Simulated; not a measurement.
Reactions of CH2F2Zn, SMILES `F[CH2][Zn][F]`.

Computed with an electronic-structure code on PBE0-D4/def2-TZVP structures; ΔE is electronic, products minus reactants. CCSD(T)/CBS is the MP2 limit (def2-TZVPP, def2-QZVPP) plus CCSD(T) − MP2 in def2-TZVPP, frozen cores. This one scheme is used for every species. DFT in def2-TZVPP. Scalar relativity is left out up to krypton. Each species was taken in one conformer, which may not be the lowest. Close contacts that the SMILES don't draw, and that count in the energies: H···B 1.34 Å in `BB[SiH2]O`.

```tsv
reaction	CCSD(T)/CBS(def2) (kcal/mol)
`F[CH2][Zn][F]` + `BB[SiH2]O` → `BB(CF)[SiH2]O` + `[F][ZnH]`	-5.3
`F[CH2][Zn][F]` + `CCS` → `C[CH](S)[Zn][F]` + `CF`	-1.8
`F[CH2][Zn][F]` + CH₃OH → `C[O][Zn][F]` + `CF`	?
`F[CH2][Zn][F]` + HCl → `[F][Zn][Cl]` + `CF`	-37.4
`F[CH2][Zn][F]` + `O[SiH2]O` → `O[SiH2]OCF` + `[F][ZnH]`	3.9
`F[CH2][Zn][F]` + `O[SiH3]` → `[F][Zn][O][SiH3]` + `CF`	?
`F[CH2][Zn][F]` + H₂O → `O[CH2][Zn][F]` + H–F	0.9
```

Task: Fill in the missing values. (Estimate.)

Result: the program gave: `F[CH2][Zn][F]` + CH₃OH → `C[O][Zn][F]` + `CF`: -12.4 kcal/mol; `F[CH2][Zn][F]` + `O[SiH3]` → `[F][Zn][O][SiH3]` + `CF`: -20.0 kcal/mol.

Largest T1 diagnostic: 0.018, for `[F][ZnH]`.

Wall-clock times of runs on species here (2 to 13 atoms): PBE0-D4/def2-TZVPP single point (18 runs), 0.15 to 12 s each; PBE0-D4/def2-TZVP vibrational analysis (14 runs), 0.8 s to 1.9 min each. They ran on 2 to 4 threads of various AMD EPYC, Arm Neoverse and Intel Xeon processors (where recorded). Some hosts were shared with other jobs. The program was a development build.
